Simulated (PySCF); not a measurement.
C$_{3}$F$_{5}$, charge +1, singlet, at a GFN2-xTB geometry (a state made from the parent by changing its charge). Base run: DF-PBE/STO-3G run with PySCF.

PySCF was given this input:
```python
from pyscf import gto, scf, dft

mol = gto.M(
    atom='''
F     2.238536    1.138050   -0.659041
C     1.522294    0.629369    0.201763
C     0.522008    0.068977    0.729416
F     0.173551   -0.344311    1.893734
C    -0.799474   -0.277676   -0.343609
F    -1.784029    0.373745    0.175300
F    -0.529349    0.109709   -1.547454
F    -0.928594   -1.557640   -0.254252
''',
    basis='sto-3g',
    charge=1,
    spin=0,
    verbose=3,
)

mf = dft.RKS(mol)
mf.xc = 'pbe'
mf = mf.density_fit(auxbasis='def2-universal-jkfit')
mf.kernel()
mf.analyze()
```

All variants below ran on the same shared machine, one core each. Differences are taken from the largest basis of the Pople family in the series, which isn't the basis-set limit (6-311+G(2d,p): -612.645408 Eh). The cheapest run took very roughly 9 core-seconds.

```tsv
setting	basis functions	cost, times the cheapest (rough)	difference in total energy (mEh)
STO-3G	40	1	8747.78
3-21G	72	1	3553.56
6-31G**	112	2	211.82
6-311G**	144	2	30.24
6-311+G(2d,p)	216	4	reference
```

Times come from a shared machine, hold the start-up and are rough. Total energies converge more slowly with the basis than energy differences do.
